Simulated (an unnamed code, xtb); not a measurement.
## Two isomers of C2HFGaO

We compare I, `O=C=[CH][Ga][F]`, a doublet, with II, `C#C[O][Ga][F]`, a doublet. Both are isolated molecules in the gas phase, relaxed with r2SCAN-D4/def2-SVP; the shapes shown needn't be the lowest conformers.

I (Å):

| atom | x (Å) | y (Å) | z (Å) |
| --- | --- | --- | --- |
| C | -1.6505 | -0.7861 | -0.2807 |
| C | -0.7176 | 0.1084 | -0.5256 |
| F | 1.6343 | 1.9536 | 0.2111 |
| Ga | 0.4994 | 0.7632 | 0.8498 |
| O | -2.4523 | -1.5799 | 0.0118 |
| H | -0.5796 | 0.5317 | -1.5250 |

II (Å):

```json
{"atom": "C", "x (Å)": "0.6633", "y (Å)": "-0.3341", "z (Å)": "-0.4056"}
{"atom": "C", "x (Å)": "1.1028", "y (Å)": "0.3149", "z (Å)": "0.5372"}
{"atom": "F", "x (Å)": "1.4809", "y (Å)": "-3.4149", "z (Å)": "-0.2200"}
{"atom": "Ga", "x (Å)": "0.5079", "y (Å)": "-2.8637", "z (Å)": "-1.5844"}
{"atom": "O", "x (Å)": "0.1896", "y (Å)": "-0.9690", "z (Å)": "-1.3980"}
{"atom": "H", "x (Å)": "1.4806", "y (Å)": "0.8950", "z (Å)": "1.3560"}
```

Estimate E(II) − E(I) at the level CCSD(T)/def2-SVP + ΔMP2/def2-TZVPP.

Calculated at CCSD(T)/def2-SVP + ΔMP2/def2-TZVPP: E(II) − E(I) = +1.362 eV, so structure I lies lower.

Level by level:

| level | geometry | E(II) − E(I) (eV) | departure from the last row (eV) | job, with rough time for the two |
| --- | --- | --- | --- | --- |
| GFN2-xTB | GFN2-xTB | −0.289 | −1.651 | optimisation |
| HF/STO-3G | GFN2-xTB | +1.089 | −0.273 | single point, 7.2 s |
| r2SCAN-D4/def2-SVP//GFN2-xTB | GFN2-xTB | +1.164 | −0.198 | single point, 6.9 s |
| r2SCAN-D4/def2-SVP | r2SCAN-D4/def2-SVP | +1.424 | +0.062 | optimisation, 2.4 min |
| HF/def2-SVP | r2SCAN-D4/def2-SVP | +1.369 | +0.007 | part of the CCSD(T) run |
| MP2/def2-SVP | r2SCAN-D4/def2-SVP | +1.412 | +0.050 | part of the CCSD(T) run |
| CCSD(T)/def2-SVP | r2SCAN-D4/def2-SVP | +1.395 | +0.033 | single point |
| CCSD(T)/def2-SVP + ΔMP2/def2-TZVPP | r2SCAN-D4/def2-SVP | +1.362 |  | single point, 83 s |

As drawn, II has 1 C≡C, 1 C–O, 1 Ga–O in place of 1 C=O, 1 C=C, 1 C–Ga.

GFN2-xTB puts the two in the other order. The largest departure from CCSD(T)/def2-SVP + ΔMP2/def2-TZVPP is that of GFN2-xTB, 1.651 eV. The last row adds to CCSD(T) the change of the MP2 difference between the two basis sets, here −0.033 eV.

With harmonic frequencies from r2SCAN-D4/def2-SVP (ideal gas, rigid rotor, one conformer each, 298.15 K, 1 atm): on the last row, ΔE + ΔZPE = +1.316 eV. A mode under 50 cm⁻¹ makes harmonic enthalpies and free energies unreliable, so none is given.

Open shells are spin-unrestricted. The correlated steps freeze 13 core orbitals; the filled d shell of Ga is correlated, in a basis made for valence electrons. Programs: unnamed code, xtb 6.7.1; the last row on 2 threads of Arm Neoverse V1 on a shared host.
